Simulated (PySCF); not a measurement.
**Calculated NMR data**

One computed conformer, equivalent nuclei averaged, non-relativistic Hamiltonian, in vacuum. Shieldings: GIAO PBE0/pcSseg-1; geometry: GFN2-xTB; PySCF 2.14.

Chemical shifts δ = σref − σ; ¹H (31.72 ppm) and ¹³C (186.93 ppm) against TMS, all at this level. Splittings of carbon signals by F and P are missing where no couplings were computed. Where no couplings were computed, multiplicities follow the n + 1 count of equivalent neighbours, and m marks all less simple cases (inequivalent or close neighbours, rings, F or P nearby). Shifts are as computed. Against solution values, carbons near 30 ppm lie about +3 ppm off and those near 130 ppm about +5 ppm; carbons on Cl a further +6 ppm. Of 1211 compounds with measured shifts, 218 miss one by over three times the rms of a fit or turn the order of signals round; such compounds aren't used in these exercises. Carbons bonded to Cl come out too deshielded.

**1.** `Cc1cpc([SiH3])cc1F`, C$_{6}$H$_{8}$FPSi. ¹H NMR (600 MHz, computed): δ 9.09 (m, 1H), 8.20 (m, 1H), 4.76 (m, 3H), 2.64 (s, 3H). ¹³C{¹H} NMR (computed): δ 171.4 (C), 171.2 (C), 168.4 (CH), 138.4 (C), 134.1 (CH), 22.5 (CH3).

**2.** `C(/C)=C\C=C\OCC`, C$_{7}$H$_{12}$O. ¹H NMR (600 MHz, computed): δ 6.79 (d, 1H), 6.08 (m, 1H), 5.68 (m, 1H), 5.38 (m, 1H), 3.72 (q, 2H), 1.90 (d, 3H), 1.40 (t, 3H). ¹³C{¹H} NMR (computed): δ 157.1, 134.7, 130.6, 109.4, 65.3, 22.4, 17.3.

**3.** `C#CC1=C(Cl)C/1=C/C=C`, C$_{8}$H$_{5}$Cl. ¹H NMR (600 MHz, computed): δ 6.63 (m, 1H), 5.62 (d, 1H), 5.21 (m, 1H), 5.08 (m, 1H), 4.35 (s, 1H). ¹³C{¹H} NMR (computed): δ 144.9, 142.0, 129.3, 126.4, 115.4, 113.9, 93.7, 72.6.

**4.** `C[SiH2]/C(C=O)=C/C(F)(F)F`, C$_{5}$H$_{7}$F$_{3}$OSi. ¹H NMR (600 MHz, computed): δ 10.69 (s, 1H), 7.13 (m, 1H), 4.31 (q, 2H), 0.52 (t, 3H). ¹³C{¹H} NMR (computed): δ 201.8, 161.9, 148.1, 130.7, -2.7.

Run times: 4 timed runs behind this (PBE0/pcSseg-1 NMR shielding; inputs of 14 to 20 atoms) took 41 to 88 s of wall time each, on one thread of Arm Neoverse N1 or Intel Xeon at 2.5 GHz. The hosts were shared, so the times are rough.
